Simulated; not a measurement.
Task: Species: Fr25+. Configuration: [Kr] 4d10 4f14 5s2 (the NIST ground configuration). All-electron calculation, Dirac Kohn-Sham, relativistic LDA (MacDonald-Vosko exchange, VWN5 correlation), spin-unpolarised, spherical densities, finite nucleus; Fermi nuclear charge, rms radius 5.6951 fm. Program: a radial shooting solver on a logarithmic mesh with Libxc functionals. Some entries of the table are withheld. Estimate them.

orbital  occ.  eigenvalue (eV)  <r> (bohr)
1s1/2       2        -101003.5     0.01488
2s1/2       2        -19014.31     0.06175
2p1/2       2        -18350.38     0.05032
2p3/2       4        -15482.43     0.05981
3s1/2       2        -5168.573      0.1603
3p1/2       2        -4863.221         (1)
3p3/2       4        -4209.968         (2)
3d3/2       4              (3)      0.1452
3d5/2       6              (4)      0.1504
4s1/2       2        -1714.758      0.3489
4p1/2       2        -1578.316      0.3477
4p3/2       4        -1409.733      0.3816
4d3/2       4        -1187.295         (5)
4d5/2       6        -1155.228         (6)
4f5/2       6        -862.4415      0.3787
4f7/2       8        -854.2376      0.3835
5s1/2       2        -781.9098      0.6867

Result: 
(1) 3p1/2 <r> (bohr): 0.1509
(2) 3p3/2 <r> (bohr): 0.1681
(3) 3d3/2 eigenvalue (eV): -3710.895
(4) 3d5/2 eigenvalue (eV): -3573.550
(5) 4d3/2 <r> (bohr): 0.3790
(6) 4d5/2 <r> (bohr): 0.3892

Run time: the calculation behind this took 0.12 s (wall time) on one thread (processor not recorded).
